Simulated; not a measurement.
Gas-phase electronic energies from the program, PBE0-D4/def2-TZVP geometries. CCSD(T)/CBS adds triple-zeta CCSD(T) − MP2 to the extrapolated MP2 energy (def2 sets, frozen cores). DFT in def2-TZVPP. Each species was taken in one conformer, which may not be the lowest.

Reaction (substitution at a C–Si bond): `C#C[SiH2]CN` + `CCO` → `CCOCN` + `C#C[SiH3]`

```tsv
level	ΔE (kcal/mol)	difference from CCSD(T)/CBS
PBE-D4	7.0	-0.6
r2SCAN-D4	6.3	-1.3
ωB97M-V	7.1	-0.5
B2PLYP	5.9	-1.7
r2SCAN	6.2	-1.4
MP2/def2-TZVPP	7.6	0.0
SCS-MP2/def2-TZVPP	6.4	-1.2
CCSD/def2-TZVPP	6.3	-1.3
SCS-MP2/def2-QZVPP	7.1	-0.5
HF/CBS(def2)	3.7	-3.9
CCSD(T)/CBS	7.6	0
```

Largest T1 diagnostic among the species: 0.013.

The D4 term adds +1.0 kcal/mol with B3LYP and +0.5 kcal/mol with PBE0; it sums over pairs of atoms, weighted by their polarisabilities, and B3LYP, whose exchange is more repulsive, gets the larger term. In def2-TZVPP, CCSD(T) changes the Hartree–Fock value by +2.9 kcal/mol (the triples alone add +0.1 kcal/mol) and MP2 changes it by +4.0 kcal/mol.

B3LYP here is the variant with VWN-RPA as its local correlation; programs differ in this.

CCSD(T)/CBS has its own doubt, a few kJ/mol and more with outer-core shells, so smaller differences from it don't rank the levels.

Wall times of runs on species here (7 to 14 atoms): PBE-D4/def2-TZVPP single point (4 runs), 0.85 to 3 s each on 2 to 4 threads; PBE0-D4/def2-TZVP vibrational analysis (2 runs), 29 to 63 s each on 2 threads. They ran on Arm Neoverse V1 or Intel Xeon 6975P-C (where recorded). Some hosts were shared, so the times are rough. The program was a development build.
